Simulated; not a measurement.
Consider the substitution at a C–C bond: `C[CH]([AlH2])[SiH2]F` + `[OH][Al]([OH])[OH]` → `C[O][Al]([OH])[OH]` + `F[SiH2][CH2][AlH2]`.

Isolated molecules relaxed with PBE0-D4/def2-TZVP; ΔE leaves out vibrations. CBS: MP2 limit from def2 TZ/QZ plus the TZ coupled-cluster correction, frozen cores. Functionals use def2-TZVPP. B3LYP here is the variant with VWN-RPA as its local correlation; programs differ in this. HSE06 is defined as in plane-wave codes. One conformer a species, not always the lowest. Close contacts that the SMILES don't draw, and that count in the energies: F···Al 2.07 Å in `C[CH]([AlH2])[SiH2]F`.

`C[CH]([AlH2])[SiH2]F`:

```xyz
13

C     0.484    0.155   -1.622
C     0.480    0.391   -0.108
Al    0.532   -1.279    1.042
Si   -1.087    0.888    0.679
F    -1.245   -0.458    1.702
H    -0.332   -0.505   -1.929
H     1.411   -0.325   -1.947
H     0.386    1.082   -2.195
H     1.291    1.059    0.201
H     1.422   -1.262    2.356
H     0.079   -2.628    0.339
H    -1.100    2.028    1.624
H    -2.320    0.853   -0.144
```

`[OH][Al]([OH])[OH]`:

Z-matrix (Å, degrees):
```
Al
O 1 1.689
O 1 1.689 2 120.0
O 1 1.689 2 120.0 3 -180.0
H 2 0.955 1 122.4 3 0.0
H 3 0.956 1 122.5 2 -180.0
H 4 0.956 1 122.4 2 0.0
```

`C[O][Al]([OH])[OH]`:

```xyz
10

C     1.512   -0.406    0.948
O     0.594   -0.608   -0.089
Al   -0.816    0.161   -0.572
O    -1.676   -0.391   -1.917
O    -1.374    1.496    0.299
H     1.245    0.447    1.584
H     2.510   -0.225    0.536
H     1.566   -1.298    1.581
H    -1.390   -1.143   -2.433
H    -2.171    1.967    0.063
```

`F[SiH2][CH2][AlH2]`:

```xyz
10

F    -2.108   -0.685   -1.709
Si   -1.224    0.232   -0.734
C     0.249   -0.680   -0.113
Al    1.438    0.289    1.097
H    -0.821    1.428   -1.519
H    -2.109    0.647    0.384
H    -0.108   -1.576    0.411
H     0.838   -0.996   -0.983
H     1.203    0.207    2.663
H     2.642    1.134    0.503
```

CCSD(T)/CBS gives +0.58 eV.

(1) Another level gave +0.56 eV. Which?
A. B3LYP-D4/def2-TZVPP
B. BHLYP/def2-TZVPP
C. HSE06-D4/def2-TZVPP
D. MP2/def2-TZVPP

Largest T1 diagnostic among the species: 0.012.

Results:

(1) C. HSE06-D4 0.56, B3LYP-D4 0.47, MP2/def2-TZVPP 0.61, BHLYP 0.39 eV.

Leaving LDA and LC-ωPBE aside and taking each functional with its dispersion term where it has one, the values, not all of them listed here, spread over 0.12 eV, from BHLYP-D4 to PBE-D4. LDA lies +0.15 eV from PBE without D4. The D4 term adds +0.08 eV with B3LYP and +0.04 eV with PBE0; it sums over pairs of atoms, weighted by their polarisabilities, and B3LYP, whose exchange is more repulsive, gets the larger term.

CCSD(T)/CBS has its own doubt, a few kJ/mol and more with outer-core shells, so smaller differences from it don't rank the levels.

Wall times of runs on species here (7 to 13 atoms): PBE-D4/def2-TZVPP single point (4 runs), 1.2 to 3.8 s each; LC-wPBE/def2-TZVPP single point (4 runs), 1.1 to 3.9 s each; PBE0-D4/def2-TZVPP single point (4 runs), 1.6 to 4.3 s each; B3LYP-D4/def2-TZVPP single point (4 runs), 1.4 to 7 s each; CCSD(T)/def2-TZVPP single point (4 runs), 16 s to 2.5 min each; PBE0-D4/def2-TZVP vibrational analysis (4 runs), 31 s to 2.9 min each. They ran on 2 to 4 threads of Arm Neoverse V1 or Intel Xeon Platinum 8375C (where recorded). Some hosts were shared, and the program was a development build.
